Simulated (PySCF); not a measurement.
One of the candidates below gave these computed data.

All candidates are C9H14.

| technique | computed result |
| --- | --- |
| Dipole | 0.84 D [wB97X-D/def2-SVPD] |
| Rotational structure | rotational constants A, B, C: 3.520, 1.081, 0.946 GHz [PBE0-D3(BJ)/def2-SVP] |
| Valence photoelectron | vertical ionisation energy: 8.55 eV [ΔSCF wB97X-D/def2-SVPD] |
| UV, first state | lowest singlet excitation: 6.40 eV (194 nm, f = 0.375) [TDDFT wB97X-D/def2-SVPD] |
| Polarisability | 101.9 au [wB97X-D/def2-SVPD] |
| 1H NMR | chemical shifts (computed TMS as zero) by class: 6.70 (1 H), 4.94 (1 H), 4.69 (1 H), 1.80 (2 H), 1.61 (2 H), 1.14 (2 H), 1.02 (2 H), 0.92 (2 H), 0.61 (1 H) ppm [GIAO PBE0/pcSseg-1] |
| Triplet | lowest triplet excitation (Tamm–Dancoff): 4.16 eV [TDA wB97X-D/def2-SVPD] |
| 13C NMR | chemical shifts (computed TMS as zero) by class: 151.2 (1 C), 112.3 (1 C), 29.5 (2 C), 26.7 (1 C), 26.2 (2 C), 23.5 (2 C) ppm [GIAO PBE0/pcSseg-1] |

The electronic properties come from PySCF, for the isolated species, density fitting. Levels stand in brackets. The structure is a single PBE0-D3(BJ)/def2-SVP conformer in the gas phase; no vibrational or solvent corrections. NMR values are class means; diastereotopic atoms form classes of their own.

Problem. Which candidate is it?
A. `C=C[C@@H]1[C@H]2CCCC[C@@H]12`
B. `C=CC(=C)C1CCCC1`
C. `CC1=C(C)C(C)=C(C)C1`

Solution. A. It is `C=C[C@@H]1[C@H]2CCCC[C@@H]12`. Numbering: `[CH2:1]=[CH:2][C@@H:3]1[C@H:4]2[CH2:5][CH2:6][CH2:7][CH2:8][C@@H:9]12`. Its formula, C9H14, gives 3 degrees of unsaturation: 2 rings and 1 π bond in the structure found. 9 carbons fall into 6 classes; from least to most shielded: alkene CH carbon [C2] (151.2 ppm), terminal =CH2 carbon [C1] (112.3 ppm), sp3 carbon at a ring junction [C4/C9] (29.5 ppm, 2 C, up to 2.8 ppm apart in this geometry), allylic carbon [C3] (26.7 ppm), ring CH2 carbon [C5/C8] (26.2 ppm, 2 C), ring CH2 carbon [C6/C7] (23.5 ppm, 2 C, up to 2.5 ppm apart in this geometry). Hydrogen classes from least to most shielded: 1 H on an alkene CH carbon, C2 (6.70 ppm), 1 H on a terminal =CH2 carbon, C1 (4.94 ppm), 1 H on a terminal =CH2 carbon, C1 (4.69 ppm), 2 H on 2 ring CH2 carbons, C5/C8 (1.80 ppm), 2 H on 2 ring CH2 carbons, C5/C8 (1.61 ppm, a mean of values up to 0.5 ppm apart in this geometry), 2 H on 2 ring CH2 carbons, C6/C7 (1.14 ppm), 2 H on 2 ring CH2 carbons, C6/C7 (1.02 ppm), 2 H on 2 like atoms (sp3 carbon at a ring junction), C4/C9 (0.92 ppm), 1 H on an allylic carbon, C3 (0.61 ppm). The first electron is taken from the HOMO, whose largest Löwdin shares are 0.29 on the terminal =CH2 carbon, 0.21 on the alkene CH carbon, 0.16 on the allylic carbon and 0.08 on an sp3 carbon at a ring junction. The optimised geometry has point group C1 and is an asymmetric top.

The others, at the same levels:
- `C=CC(=C)C1CCCC1` fails: it has 7 carbon classes against 6; its computed 13C shifts are 157.3 (1 C), 148.7 (1 C), 121.4 (1 C), 120.2 (1 C), 42.8 (1 C), 34.0 (2 C), 25.5 (2 C) ppm, 1H shifts are 6.53 (1 H), 5.51 (1 H), 5.39 (1 H), 5.32 (1 H), 5.20 (1 H), 2.33 (1 H), 1.80 (2 H), 1.70 (2 H), 1.60 (2 H), 1.16 (2 H) ppm and lowest singlet excitation is 5.77 eV (215 nm, f = 0.514) (against 6.40 eV).
- `CC1=C(C)C(C)=C(C)C1` fails: it has 5 carbon classes against 6; its computed 13C shifts are 143.8 (2 C), 139.1 (2 C), 50.6 (1 C), 14.9 (2 C), 12.8 (2 C) ppm, 1H shifts are 2.52 (2 H), 1.98 (6 H), 1.85 (6 H) ppm and rotational constant A is 2.209 GHz (against 3.520 GHz).

Wall time of the runs with 23 atoms in the input: PBE0/pcSseg-1 NMR shielding (3 runs), 44 to 62 s each; PBE0-D3(BJ)/def2-SVP geometry optimisation (2 runs), 91 to 98 s each; TDDFT wB97X-D/def2-SVPD (2 runs), 3.2 to 5 min each. They ran on one thread (processor not recorded). This isn't a like-for-like benchmark.
